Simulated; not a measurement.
Problem. The mean radii <r> (bohr) of the occupied orbitals of an atom or ion are listed with their occupations. Calculated with a radial shooting solver on a logarithmic mesh with Libxc functionals: Dirac Kohn-Sham, PBEsol, spin-unpolarised, spherical densities, finite nucleus; Fermi nuclear charge, rms radius of each element as measured or else 0.836 A^(1/3) + 0.57 fm.

orbital  occ.      <r>
1s1/2       2  0.01388
2s1/2       2  0.05750
2p1/2       2  0.04659
2p3/2       4  0.05667
3s1/2       2   0.1494
3p1/2       2   0.1403
3p3/2       4   0.1583
3d3/2       4   0.1365
3d5/2       6   0.1418
4s1/2       2   0.3196
4p1/2       2   0.3170
4p3/2       4   0.3497
4d3/2       4   0.3430
4d5/2       6   0.3524
4f5/2       6   0.3319
4f7/2       5   0.3361

Name the element and its charge. Open shells, if any, fill j = l - 1/2 first.

Solution. Z = 91, protactinium, charge +34: Pa34+ in [Kr] 4d10 4f11. The 1s radius gives Z: for a bare nucleus <r> = (2 gamma + 1)/(2Z) with gamma = sqrt(1 - (Z/c)^2), 0.01371 bohr for Z = 91, and screening makes it slightly larger (0.01388 here). The occupations add up to 57, and the charge is Z minus that.

Cost: the calculation behind this needed 0.1 s of wall time on one thread (processor not recorded).
